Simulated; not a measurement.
Results of a calculation; reference values are marked as such.
Isoelectronic series with 4 electrons, all held in the configuration [He] 2s2, which need not be the ground one along the series. Level of theory: Dirac Kohn-Sham, PBE, spin-unpolarised, spherical densities, point nucleus (a radial shooting solver on a logarithmic mesh with Libxc functionals). Total energies (hartree) and mean radii <r> (bohr) (* marks an orbital that is empty in some or all of the ions):

ion	E (hartree)	2p1/2*	2s1/2	1s1/2
Te48+	-3431.96305	0.09383	0.1126	0.02768
Xe50+	-3716.70081	0.08973	0.1078	0.02653
Ba52+	-4014.4146	0.08591	0.1034	0.02546
Ce54+	-4325.3884	0.08234	0.09921	0.02446
Nd56+	-4649.9276	0.07900	0.09532	0.02352
Sm58+	-4988.3604	0.07587	0.09167	0.02264
Gd60+	-5341.0402	0.07291	0.08823	0.02181
Dy62+	-5708.3475	0.07012	0.08498	0.02103
Er64+	-6090.6925	0.06748	0.08191	0.02028
Yb66+	-6488.5181	0.06498	0.07900	0.01958
Hf68+	-6902.3033	0.06260	0.07624	0.01891
W70+	-7332.5664	0.06034	0.07361	0.01827
Os72+	-7779.8697	0.05818	0.07111	0.01766
Pt74+	-8244.8245	0.05611	0.06871	0.01708
Hg76+	-8728.0961	0.05413	0.06642	0.01652
Pb78+	-9230.4111	0.05223	0.06423	0.01598
Po80+	-9752.5644	0.05041	0.06212	0.01547
Rn82+	-10295.4284	0.04865	0.06009	0.01497
Ra84+	-10859.9636	0.04696	0.05814	0.01449
Th86+	-11447.2308	0.04532	0.05626	0.01403
U88+	-12058.4058	0.04373	0.05444	0.01358
Pu90+	-12694.7977	0.04220	0.05267	0.01315
Cm92+	-13357.8700	0.04070	0.05096	0.01273

Cost: 23 timed runs behind this needed 0.03 to 3.8 s of wall time each (median 0.03 s), on one thread of Intel Xeon Platinum 8488C. The hosts were shared with other jobs, which can slow a run.
